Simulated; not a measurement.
`C=CN[CH2][GaH2]` + `[CH3][AlH][O][SiH3]` → `[CH3][AlH][O][SiH2][GaH2]` + `C=CNC`  (formal exchange of groups at a Ga–C bond)

Program: an electronic-structure code. Geometries: PBE0-D4/def2-TZVP. ΔE: electronic, gas phase. CBS: MP2 limit from def2 TZ/QZ plus the TZ coupled-cluster correction, frozen cores. DFT in def2-TZVPP. B3LYP here is the variant with VWN-RPA as its local correlation; programs differ in this. For Ga outer-core shells are correlated without core-valence functions, which leaves a few kJ/mol of doubt a bond. Scalar relativity is left out up to krypton. One conformer a species, not always the lowest.

```
             level  ΔE (kJ/mol)  difference from CCSD(T)/CBS
            PBE-D4         12.7                         -8.5
         r2SCAN-D4         22.0                          0.8
           PBE0-D4         13.3                         -7.9
          B3LYP-D4          7.1                        -14.1
           ωB97X-V         15.2                         -6.0
           ωB97M-V         18.3                         -2.9
            B2PLYP         12.6                         -8.6
               PBE          7.3                        -13.9
            r2SCAN         21.0                         -0.2
              PBE0          9.0                        -12.2
             B3LYP         -1.9                        -23.1
     HF/def2-TZVPP        -14.3                        -35.5
    MP2/def2-TZVPP         36.4                         15.2
SCS-MP2/def2-TZVPP         24.8                          3.6
   CCSD/def2-TZVPP         16.1                         -5.1
CCSD(T)/def2-TZVPP         23.9                          2.7
     HF/def2-QZVPP        -15.7                        -36.9
    MP2/def2-QZVPP         34.5                         13.3
SCS-MP2/def2-QZVPP         22.5                          1.3
      HF/CBS(def2)        -15.8                        -37.0
     MP2/CBS(def2)         33.8                         12.6
    CCSD/CBS(def2)         13.5                         -7.7
       CCSD(T)/CBS         21.2                            0
```

Largest T1 diagnostic among the species: 0.015.

In def2-TZVPP, CCSD(T) changes the Hartree–Fock value by +38.2 kJ/mol (the triples alone add +7.8 kJ/mol) and MP2 changes it by +50.7 kJ/mol. The D4 term adds +8.9 kJ/mol with B3LYP and +4.3 kJ/mol with PBE0; it sums over pairs of atoms, weighted by their polarisabilities, and B3LYP, whose exchange is more repulsive, gets the larger term.

CCSD(T)/CBS has its own doubt, a few kJ/mol and more with outer-core shells, so smaller differences from it don't rank the levels.

Wall-clock times of runs on species here (11 to 13 atoms): PBE0-D4/def2-TZVPP single point (4 runs), 1.8 to 6 s each on 2 threads, plus one NVIDIA H100 GPU for 2 of the runs; r2SCAN-D4/def2-TZVPP single point (4 runs), 2.9 to 7.5 s each on 2 threads, plus one NVIDIA H100 GPU for 2 of the runs; MP2/def2-QZVPP single point (4 runs), 8 to 31 s each on 2 threads, plus one NVIDIA H100 GPU for 2 of the runs; PBE0-D4/def2-TZVP vibrational analysis (3 runs), 80 s to 3.6 min each on 2 threads, plus one NVIDIA H100 GPU for one of the runs. The processor was AMD EPYC 7R13 (where recorded). Some hosts and some GPUs were shared, so the times are rough. The program was a development build.
